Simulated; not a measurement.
CH5S, charge +1, singlet, at a GFN2-xTB geometry, atoms displaced at random by about 0.05 Å a coordinate.

The program was given this input:
Input:
```yaml
crystal:
  periodic: [false, false, false]
  atoms:
    - {symbol: C, position_ang: [0.02777056, 1.17266414, -0.06008231]}
    - {symbol: S, position_ang: [-0.03201079, -0.60902899, 0.13076978]}
    - {symbol: H, position_ang: [1.30853476, -0.88830879, -0.14765074]}
    - {symbol: H, position_ang: [-1.04049563, 1.41954958, 0.07141471]}
    - {symbol: H, position_ang: [0.55112612, 1.66088379, 0.77242756]}
    - {symbol: H, position_ang: [0.40981745, 1.42580338, -1.09908462]}
    - {symbol: H, position_ang: [-0.59566461, -0.98430692, -1.06567765]}
basis:
  gaussian:
    orbitals: 6-31G*
hamiltonian:
  xc: hf
total_charge: 1
relax: {}
```

**Question.** What is the computed number of basis functions (unnamed code with HF/6-31G*)?

**Answer.** 44

**Question.** What is the computed Mulliken (on the basis functions themselves) charges in atom order (HF/6-31G*)?

**Answer.** C1 -0.68, S2 0.33, H3 0.24, H4 0.29, H5 0.29, H6 0.29, H7 0.24

**Question.** What total energy at the end of the optimisation does HF/6-31G* give?

**Answer.** -438.001031 Ha
